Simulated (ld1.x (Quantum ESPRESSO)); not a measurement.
# gallium (Ga) PAW: all-electron and pseudo phase curves

```
Element                 : Ga
Generator               : ld1.x (Quantum ESPRESSO) 7.5
Type                    : PAW
Functional              : PBE
Relativity              : scalar-relativistic
Frozen core             : [Ar] 3d10
Valence charge          : 3
Reference configuration : 4s2 4p1
Partial waves           : 4s (bound): rcut 1.35, rcutus 1.60 bohr; 4s channel at 1.75 Ry: rcut 1.35, rcutus 1.60 bohr; 4p (bound): rcut 2.25, rcutus 2.95 bohr; 4p channel at 0.9 Ry: rcut 2.25, rcutus 2.95 bohr; 4d channel at 0.4 Ry: rcut 2.75, rcutus 2.95 bohr; 4d channel at 1.75 Ry: rcut 2.75, rcutus 2.95 bohr
Local potential         : all-electron potential smoothed inside 1.95 bohr (lloc = -1)
Core correction         : Bessel-smoothed model core inside 1.60 bohr
Augmentation charge     : PSQ, inside the norm-conserving radii
```

The phase is arctan(r·u′/u) with u = r·R(r), unwrapped; energies in Ry, scanned from -3 to 5 Ry. A pole is an energy at which the radial function vanishes at the test radius. The pseudo phase is shifted by a multiple of π to meet the all-electron one at the reference energy, and phase errors are pseudo minus all-electron; the curves can meet again beyond the range given. Levels narrower than the energy grid can be missing from the lists of poles.

| channel | radius (bohr) | reference energy (Ry) | poles, all-electron | poles, pseudo | unbroken range about the reference energy with phases within 0.05 rad | phase error 1 Ry above the reference energy (rad) |
| --- | --- | --- | --- | --- | --- | --- |
| s | 3.19 | -0.66 | -0.22, 4.35 | -0.22, 2.50, 4.38 | below 2.5 | -0.000 |
| p | 3.19 | -0.19 | 0.63 | 0.63, 4.57 | below 2.2 | -0.000 |
| d | 3.19 | 0.40 | -1.40, 2.14 | 2.14 | -1.3 to 3.3 | -0.000 |

Phases in the p channel:

| E (Ry) | all-electron | pseudo |
| --- | --- | --- |
| -3.00 | 1.377 | 1.376 |
| -2.52 | 1.356 | 1.355 |
| -2.04 | 1.325 | 1.324 |
| -1.56 | 1.276 | 1.276 |
| -1.08 | 1.181 | 1.180 |
| -0.60 | 0.881 | 0.881 |
| -0.12 | -0.768 | -0.768 |
| 0.36 | -1.459 | -1.460 |
| 0.84 | -1.628 | -1.628 |
| 1.32 | -1.739 | -1.740 |
| 1.80 | -1.883 | -1.889 |
| 2.28 | -2.248 | -2.313 |
| 2.76 | -3.622 | -3.872 |
| 3.24 | -4.342 | -4.436 |
| 3.72 | -4.529 | -4.591 |
| 4.20 | -4.614 | -4.669 |
| 4.68 | -4.666 | -4.724 |

Cost: the run behind this took 1.3 s (wall time) on one thread (processor not recorded).
